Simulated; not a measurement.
Values are calculated unless marked as measured or tabulated.
Rn3+, 83 electrons, occupied as [Hg] 6p3 (the NIST ground configuration).

Code: a radial shooting solver on a logarithmic mesh with Libxc functionals. Model: Dirac Kohn-Sham, LDA (Slater exchange, Perdew-Wang correlation), spin-unpolarised, spherical densities, finite nucleus; open shells are shared between the two j in proportion to 2j + 1; Fermi nuclear charge, rms radius 5.6915 fm.

Energy parts (Ry):
total: -47194.7456
kinetic: 55888.7027
electron-nucleus: -120054.7362
Hartree: 17792.9277
exchange-correlation: -821.6397

Orbitals (lengths in bohr, moments of r in powers of bohr; r(90%) holds 90 % of the orbital's charge):
\begin{tabular}{lrrrr}
orbital & occ. & eigenvalue (Ry) & <1/r> & r(90%) \\ \hline
1s1/2 & 2 & -7225.834 & 109.1 & 0.0277 \\
2s1/2 & 2 & -1316.670 & 27.22 & 0.0985 \\
2p1/2 & 2 & -1268.015 & 27.19 & 0.0858 \\
2p3/2 & 4 & -1066.071 & 21.08 & 0.0982 \\
3s1/2 & 2 & -324.5954 & 9.959 & 0.240 \\
3p1/2 & 2 & -302.2904 & 9.878 & 0.231 \\
3p3/2 & 4 & -256.6261 & 8.269 & 0.255 \\
3d3/2 & 4 & -219.9919 & 8.174 & 0.229 \\
3d5/2 & 6 & -210.4221 & 7.828 & 0.236 \\
4s1/2 & 2 & -79.07084 & 4.252 & 0.512 \\
4p1/2 & 2 & -69.20901 & 4.146 & 0.517 \\
4p3/2 & 4 & -57.71102 & 3.588 & 0.567 \\
4d3/2 & 4 & -41.64172 & 3.400 & 0.584 \\
4d5/2 & 6 & -39.49867 & 3.279 & 0.599 \\
4f5/2 & 6 & -18.49815 & 2.975 & 0.635 \\
4f7/2 & 8 & -17.98011 & 2.929 & 0.644 \\
5s1/2 & 2 & -17.06979 & 1.826 & 1.09 \\
5p1/2 & 2 & -13.47709 & 1.711 & 1.16 \\
5p3/2 & 4 & -11.05026 & 1.505 & 1.28 \\
5d3/2 & 4 & -5.87899 & 1.256 & 1.55 \\
5d5/2 & 6 & -5.54857 & 1.211 & 1.60 \\
6s1/2 & 2 & -3.75945 & 0.7365 & 2.53 \\
6p1/2 & 1 & -2.82811 & 0.6444 & 2.88 \\
6p3/2 & 2 & -2.46772 & 0.5748 & 3.18 \\
\end{tabular}

The highest occupied level is 6p3/2 at -33.575 eV. The density falls to 0.001 e/bohr^3 at r = 3.77 bohr.

The run behind this took 0.34 s of wall time on one thread (processor not recorded).
